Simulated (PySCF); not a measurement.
Isomers of C6H12Si, one GFN2-xTB conformer each. Single-point energies are computed at PBE0/pcSseg-1 (PySCF, gas phase, no added dispersion term), electronic only.

Question: Rank them by PBE0/pcSseg-1 energy, lowest first (kcal/mol).
A. `[CH3:1]/[CH:2]=[CH:3]\[CH:4]=[CH:5]/[CH2:6][SiH3:7]` with C2–C3–C4–C5 177°, C4–C5–C6–Si7 -89°
B. `[CH2:1]1[CH2:2][C@@H:3]([CH:4]2[CH2:5][CH2:6]2)[SiH2:7]1` with C2–C3–C4–C5 74°, Si7–C1–C2–C3 14°, C1–C2–C3–C4 -141°, C3–C4–C5–C6 110°, C2–C3–Si7–C1 11°
C. `[CH3:1][CH:2]([CH3:3])[C:4]1=[CH:5][SiH2:6][CH2:7]1` with C1–C2–C4–C5 119°
D. `[CH2:1]=[C:2]=[C:3]([CH3:4])[SiH2:5][CH2:6][CH3:7]` with C2–C3–Si5–C6 7°, C3–Si5–C6–C7 177°
E. `[CH:1]#[C:2][CH2:3][CH2:4][SiH:5]([CH3:6])[CH3:7]` with C2–C3–C4–Si5 -179°, C3–C4–Si5–C6 176°
F. `[CH:1]#[C:2][C:3]([CH3:4])([CH3:5])[SiH2:6][CH3:7]` with C2–C3–Si6–C7 59°
G. `[CH3:1][CH2:2][C:3]#[C:4][CH2:5][SiH2:6][CH3:7]` with C4–C5–Si6–C7 60°
H. `[CH3:1][CH2:2][CH2:3][SiH2:4][CH:5]1[CH:6]=[CH:7]1` with C1–C2–C3–Si4 178°, C2–C3–Si4–C5 61°, C3–Si4–C5–C6 -155°
I. `[CH3:1][CH2:2][SiH:3]1[CH2:4][CH:5]=[CH:6][CH2:7]1` with C1–C2–Si3–C4 -174°

Answer: I (0.0), C (21.6), A (26.7), E (29.7), G (30.6), B (32.2), D (32.6), F (38.4), H (59.3).

As drawn, the highest has a three-membered ring, which the lowest lacks. Neighbours under 2.5 kcal/mol apart (C#CCC[SiH](C)C and CCC#CC[SiH2]C; CCC#CC[SiH2]C and C1C[C@@H](C2CC2)[SiH2]1; C1C[C@@H](C2CC2)[SiH2]1 and C=C=C(C)[SiH2]CC) can change places with a better method, another conformer or zero-point energy. GFN2-xTB itself gives, in the same order: 0.0, 7.7, 8.1, 29.7, 16.9, 5.4, 22.9, 22.5, 46.1. Both levels put the same isomer lowest; measured from each level's own lowest isomer, the values differ by up to 26.8 kcal/mol (C1C[C@@H](C2CC2)[SiH2]1: 5.4 against 32.2).

Q: Which frontier levels, dipoles and rotational constants go with these structures?

A: 
```csv
SMILES,"HOMO (eV, PBE0/pcSseg-1)",LUMO (eV),dipole (D),"A, B, C (MHz)"
CC[SiH]1CC=CC1,-6.94,0.84,0.58,"4328, 1382, 1185"
CC(C)C1=C[SiH2]C1,-7.20,0.24,0.72,"4626, 1217, 1195"
C/C=C\C=C/C[SiH3],-6.14,-0.62,0.35,"4924, 849.6, 792.3"
C#CCC[SiH](C)C,-7.57,1.08,0.99,"4572, 896.3, 800.2"
CCC#CC[SiH2]C,-6.89,1.13,0.53,"3579, 952.9, 806.2"
C1C[C@@H](C2CC2)[SiH2]1,-7.62,0.39,0.33,"3985, 1578, 1344"
C=C=C(C)[SiH2]CC,-7.28,0.25,0.26,"3047, 1276, 931.3"
C#CC(C)(C)[SiH2]C,-7.28,0.81,0.60,"2472, 1735, 1413"
CCC[SiH2]C1C=C1,-6.75,-0.16,0.87,"4077, 1072, 904.6"
```

Run times: 9 timed runs behind this (PBE0/pcSseg-1 NMR shielding; inputs of 19 atoms) took 26 to 91 s of wall time each (median 49 s), on one thread of various Arm Neoverse and Intel Xeon processors (where recorded). Some hosts were shared with other jobs.
